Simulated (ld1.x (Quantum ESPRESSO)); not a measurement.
How hard is this germanium ultrasoft potential?

ld1.x (Quantum ESPRESSO) 7.5 input, shortened:

```
&input
   title='Ge', zed=32., rel=1, dft='PBE', iswitch=3,
   config='[Ar] 3d10 4s2 4p2'
 /
 &inputp
   pseudotype=3, tm=.true., lloc=-1, rcloc=1.75,
   nlcc=.true., new_core_ps=.true.
 /
6
4S  1  0   2.00   0.00  1.55  1.85  0.0
4S  1  0   0.00  -0.50  1.55  1.85  0.0
4P  2  1   2.00   0.00  2.20  2.50  0.0
4P  2  1   0.00   0.10  2.20  2.50  0.0
3D  3  2  10.00   0.00  0.95  1.05  0.0
3D  3  2   0.00  -1.60  0.95  1.05  0.0
 &test
   configts(1)='3d10 4s2 4p2'
 /
```

The pseudo-atom Hamiltonian at the reference potential is diagonalised in spherical Bessel functions j_l(qr) that vanish at 20 bohr, with q² up to the cutoff. All-electron valence levels (Ry): 4s -0.8622, 4p -0.2863, 3d -2.1543.

Problem. How do the lowest levels (Ry) of each channel move with the cutoff, and are there ghosts?

Solution.

```json
{"cutoff (Ry)": "8", "s #1": "-0.8604", "p #1": "-0.2843", "d #1": "0.0519", "d #2": "0.1270", "f #1": "0.1080", "Σ f·Δε (mRy)": "22070.6"}
{"cutoff (Ry)": "15", "s #1": "-0.8620", "p #1": "-0.2863", "d #1": "0.0500", "d #2": "0.1193", "f #1": "0.1080", "Σ f·Δε (mRy)": "22044.1"}
{"cutoff (Ry)": "21", "s #1": "-0.8621", "p #1": "-0.2863", "d #1": "0.0399", "d #2": "0.0927", "f #1": "0.1080", "Σ f·Δε (mRy)": "21942.5"}
{"cutoff (Ry)": "35", "s #1": "-0.8622", "p #1": "-0.2863", "d #1": "-0.7281", "d #2": "0.0559", "f #1": "0.1080", "Σ f·Δε (mRy)": "14262.6"}
{"cutoff (Ry)": "45", "s #1": "-0.8622", "p #1": "-0.2863", "d #1": "-1.4625", "d #2": "0.0547", "f #1": "0.1080", "Σ f·Δε (mRy)": "6918.3"}
{"cutoff (Ry)": "60", "s #1": "-0.8622", "p #1": "-0.2863", "d #1": "-2.0002", "d #2": "0.0542", "f #1": "0.1080", "Σ f·Δε (mRy)": "1541.1"}
{"cutoff (Ry)": "90", "s #1": "-0.8622", "p #1": "-0.2863", "d #1": "-2.1509", "d #2": "0.0541", "f #1": "0.1080", "Σ f·Δε (mRy)": "34.2"}
{"cutoff (Ry)": "110", "s #1": "-0.8622", "p #1": "-0.2863", "d #1": "-2.1526", "d #2": "0.0541", "f #1": "0.1080", "Σ f·Δε (mRy)": "17.2"}
{"cutoff (Ry)": "160", "s #1": "-0.8622", "p #1": "-0.2863", "d #1": "-2.1541", "d #2": "0.0541", "f #1": "0.1080", "Σ f·Δε (mRy)": "2.1"}
{"cutoff (Ry)": "200", "s #1": "-0.8622", "p #1": "-0.2863", "d #1": "-2.1542", "d #2": "0.0541", "f #1": "0.1080", "Σ f·Δε (mRy)": "1.3"}
{"cutoff (Ry)": "300", "s #1": "-0.8622", "p #1": "-0.2863", "d #1": "-2.1543", "d #2": "0.0541", "f #1": "0.1080", "Σ f·Δε (mRy)": "0.2"}
{"cutoff (Ry)": "400", "s #1": "-0.8622", "p #1": "-0.2863", "d #1": "-2.1543", "d #2": "0.0541", "f #1": "0.1080", "Σ f·Δε (mRy)": "0.0"}
```

Result: no extra level below or beside the all-electron valence levels (s, p, d, f tested); 10 mRy is reached at 140 Ry and 1 mRy at 230 Ry.

Its largest configuration-test error is -479 meV.

Cost: the run behind this needed 2 s of wall time on one thread (processor not recorded).
